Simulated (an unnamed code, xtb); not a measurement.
Molecule: NaF, net charge 0, singlet state. SMILES: [F][Na]

Atoms: Na1, F2. Bonds: Na1-F2.

Optimised bond lengths (Å) and angles (degrees) at several levels: GFN-FF with xtb; GFN1-xTB with xtb; GFN2-xTB with xtb; HF/def2-TZVP with the unnamed code; SVWN5/def2-TZVP with the unnamed code; wB97X-V/def2-TZVP with the unnamed code; MP2/def2-TZVP with the unnamed code.

```tsv
coordinate	GFN-FF	GFN1-xTB	GFN2-xTB	HF/def2-TZVP	SVWN5/def2-TZVP	wB97X-V/def2-TZVP	MP2/def2-TZVP
Na1-F2	2.042	1.782	1.751	1.917	1.903	1.929	1.941
```
